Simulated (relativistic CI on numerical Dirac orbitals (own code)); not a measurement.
Energy levels of Bk60+

Calculated at this level of theory: Dirac-Coulomb-Breit CI, KLI orbitals optimised for each configuration, QED by a radiative potential, unscaled Slater integrals (own radial code, finite nucleus).

Configuration list (outside the closed core [Ar] 3d10): 4s2 4p6 4d, 4s2 4p6 4f, 4s2 4p5 4d2, 4s2 4p5 4d 4f, 4s 4p6 4d2, 4s 4p6 4d 4f, 4s2 4p6 5s, 4s2 4p6 5p, 4s2 4p6 5d, 4s2 4p5 4d 5s, 4p6 4d2 4f, 4s2 4p6 5f, 4s 4p6 4f 5s, 4s2 4p5 4d 5p, 4s2 4p6 5g, 4s2 4p5 4d 5d, 4s 4p6 4d 5s, 4p6 4d3, 4p5 4d4, 4p5 4d3 4f, 4p6 4d 4f2, 4p6 4f3, 4p5 4d2 4f2, 4p5 4d 4f3, 4p6 4f2 5s, 4s 4p6 4f2, 4s 4p5 4f3, 4s 4p6 4f 5p, 4s 4p5 4f2 5p, 4p6 4f2 5p. Double excitations out of closed p, d and f shells are left out; levels of such configurations are missing from the list, as are those of other unlisted configurations, and high levels can miss mixing partners. These lack a partner that the ground configuration has and come out too high: 4s2 4p5 4d 5s, 4s2 4p5 4d 5p, 4s2 4p5 4d 5d, 4s2 4p6 5d, 4s2 4p6 5f.

The lowest level is 4s2 4p6 4d 2D_3/2, with 100 % of that term; Hund's rules for 4s2 4p6 4d give 2D with J = 3/2, in agreement.

```csv
No.,Configuration,Term,J,E (10³ cm⁻¹),%,Next component (%),jj configuration (%)
1,4s2 4p6 4d,2D,3/2,0.0,100,,4d3/2 (100)
2,4s2 4p6 4d,2D,5/2,642.4,100,,4d5/2 (100)
3,4p5 4d2(3F),4D°,3/2,1932.9,36,26 4F°,4p3/2^3 4d3/2^2 (99)
4,4p5 4d2(3F),4D°,1/2,1955.5,79,19 2P°,4p3/2^3 4d3/2^2 (96)
5,4p5 4d2(3F),4F°,5/2,1978.2,33,24 2D°,4p3/2^3 4d3/2^2 (98)
6,4p5 4d2(3F),2G°,7/2,1990.8,35,28 4G°,4p3/2^3 4d3/2^2 (100)
7,4p5 4d2(1S),2P°,3/2,2096.7,34,20 4P°,4p3/2^3 4d3/2^2 (98)
8,4p5 4d2(3F),4D°,5/2,2538.2,47,21 4P°,4p3/2^3 4d3/2 4d5/2 (99)
9,4p5 4d2(3F),4G°,9/2,2573.5,69,20 2G°,4p3/2^3 4d3/2 4d5/2 (100)
10,4p5 4d2(3F),4F°,7/2,2585.4,42,33 4D°,4p3/2^3 4d3/2 4d5/2 (98)
11,4p5 4d2(3F),4D°,3/2,2611.5,47,34 2D°,4p3/2^3 4d3/2 4d5/2 (98)
12,4p5 4d2(3P),4P°,5/2,2616.0,37,34 2F°,4p3/2^3 4d3/2 4d5/2 (99)
13,4p5 4d2(1G),2H°,11/2,2628.1,73,26 4G°,4p3/2^3 4d3/2 4d5/2 (99)
14,4p5 4d2(3F),2G°,7/2,2635.9,45,30 2F°,4p3/2^3 4d3/2 4d5/2 (99)
15,4p5 4d2(3P),2S°,1/2,2663.3,35,30 4P°,4p3/2^3 4d3/2 4d5/2 (100)
16,4p5 4d2(1G),2F°,7/2,2694.2,33,32 2G°,4p3/2^3 4d3/2 4d5/2 (99)
17,4p5 4d2(3P),4D°,5/2,2698.4,46,40 2D°,4p3/2^3 4d3/2 4d5/2 (99)
18,4p5 4d2(3P),4S°,3/2,2716.0,37,29 2D°,4p3/2^3 4d3/2 4d5/2 (99)
19,4p5 4d2(1G),2G°,9/2,2724.9,64,20 2H°,4p3/2^3 4d3/2 4d5/2 (99)
20,4p5 4d2(1G),2F°,5/2,2771.0,51,36 4s2 4p6 4f 2F°,4p3/2^3 4d3/2 4d5/2 (62)
21,4p5 4d2(3F),2D°,3/2,2875.4,45,26 4F°,4p3/2^3 4d3/2 4d5/2 (98)
22,4p5 4d2(3P),2P°,1/2,2945.1,74,20 4D°,4p3/2^3 4d3/2 4d5/2 (95)
23,4s2 4p6 4f,2F°,7/2,3134.2,69,15 4s2 4p5 4d2 2F°,4f7/2 (69)
24,4s2 4p6 4f,2F°,5/2,3160.6,62,28 4s2 4p5 4d2 2F°,4f5/2 (62)
25,4p5 4d2(3F),4G°,11/2,3211.9,73,26 2H°,4p3/2^3 4d5/2^2 (99)
26,4p5 4d2(1D),2D°,5/2,3248.5,52,19 2F°,4p3/2^3 4d5/2^2 (99)
27,4p5 4d2(3F),4F°,9/2,3271.0,50,42 2G°,4p3/2^3 4d5/2^2 (99)
28,4p5 4d2(1D),2F°,7/2,3319.8,44,36 4D°,4p3/2^3 4d5/2^2 (87)
29,4p5 4d2(1D),2P°,1/2,3320.6,59,27 2S°,4p3/2^3 4d5/2^2 (99)
30,4p5 4d2(1S),2P°,3/2,3438.5,56,23 2D°,4p3/2^3 4d5/2^2 (100)
```

Energies count from the lowest computed level; ° marks odd parity. Percentages are summed over parent terms; the parents shown are those of the largest component, closed shells are left out there. Filled j subshells are mostly left out of the jj labels.

The mean weight of the leading LS term, summed over parents, in these 30 levels is 54 %, and that of the leading jj configuration (from the same eigenvectors) 95 %, so jj coupling describes them better and the LS labels are nominal.

At this charge energies of transitions that change n are usually good to better than 1 %, and those within a shell (Δn = 0) to a few per cent.

LS names give the leading component of a level, which can be under half, so a name can repeat, a term be missing and a line seem to break the LS rules.

Cost: the run behind this took 22 s (wall time) on one thread of Intel Xeon Platinum 8259CL (Skylake/Cascade Lake). The host was shared with other jobs.
